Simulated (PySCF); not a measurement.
C$_{4}$H$_{8}$O$_{2}$ (SMILES C1COCCO1), singlet, twist-boat conformer (not the more stable chair), geometry from GFN2-xTB.

Here is a job for PySCF.
```python
from pyscf import gto, scf, dft

mol = gto.Mole()
mol.atom = '''
    C     1.247602    0.545664   -0.003314
    C     0.930822   -0.856959    0.503451
    O    -0.159910   -1.431509   -0.194484
    C    -1.079178   -0.471116   -0.683883
    C    -1.099246    0.782410    0.183746
    O     0.159910    1.431509    0.194484
    H     2.096931    0.966806    0.539985
    H     1.501618    0.498592   -1.072649
    H     1.784703   -1.521487    0.351185
    H     0.705205   -0.813945    1.579306
    H    -0.818025   -0.196019   -1.716519
    H    -2.060881   -0.950849   -0.687076
    H    -1.820753    1.505531   -0.204094
    H    -1.388798    0.511371    1.209863
'''
mol.basis = 'sto-3g'
mol.charge = 0
mol.spin = 0
mol.verbose = 4
mol.build()

mf = dft.RKS(mol)
mf.xc = 'blyp'
mf.kernel()
```

Q: What does this run give for the dipole moment, nuclear repulsion energy, Mulliken (on the basis functions themselves) charges in atom order, total energy?

A: 
- dipole moment: 0.00 D
- nuclear repulsion energy: 264.9418 Eh
- Mulliken (on the basis functions themselves) charges in atom order: C1 -0.05, C2 -0.05, O3 -0.20, C4 -0.05, C5 -0.05, O6 -0.20, H7 0.09, H8 0.07, H9 0.09, H10 0.07, H11 0.07, H12 0.09, H13 0.09, H14 0.07
- total energy: -303.511324 Ha
